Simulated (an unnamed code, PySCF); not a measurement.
Gas-phase reaction R1 + R2 → P1, each structure at its B3LYP-D3(BJ)/def2-TZVP stationary point, reached from a drawn start (curvature not checked).
R1: H2O (SMILES O), charge 0, multiplicity 1.
P1, Ge2H8O2 (SMILES [OH][GeH3].[OH][GeH3]) (charge 0, multiplicity 1, Z-matrix in Å and degrees):
```
O
H 1 0.9725
Ge 1 1.7857 2 111.64
H 3 1.5349 1 104.91 2 178.32
H 3 1.5433 4 110.96 1 -119.47
H 3 1.5447 4 110.77 5 -121.70
O 2 1.8716 1 161.90 3 -83.53
H 7 0.9622 2 118.80 1 -147.02
Ge 7 1.8115 8 113.53 2 -123.34
H 9 1.5283 7 103.55 8 -174.25
H 9 1.5370 10 112.66 7 117.83
H 9 1.5397 10 112.34 11 125.88
```
R2: Ge2H6O (SMILES [GeH3][O][GeH3]), charge 0, multiplicity 1.

P less R. No zero-point or thermal terms; no spin–orbit coupling. One arrangement of each flexible species, with no search for the lowest. No counterpoise correction.

Correlated levels freeze the cores. In cc and def2 sets filled d and f shells under p-block atoms count as core. CBS(a, b) extrapolates the correlation energy as X⁻³ and adds the Hartree–Fock energy of set b.

Run with the unnamed code (Gaussian orbitals); PySCF for the D3/D4 terms. Each number belongs to the level named beside it.

Problem. Predict the reaction energy from MP2/CBS(aug-cc-pVTZ, aug-cc-pVQZ) + ΔCCSD(T)/aug-cc-pVTZ.

Solution. -0.13 eV

Problem. Predict the reaction energy from revPBE-D4/def2-TZVPPD.

Solution. -0.17 eV

Problem. Give the reaction energy at the level revPBE/def2-TZVPPD.

Solution. -0.08 eV

The unnamed code is a first-principles code.
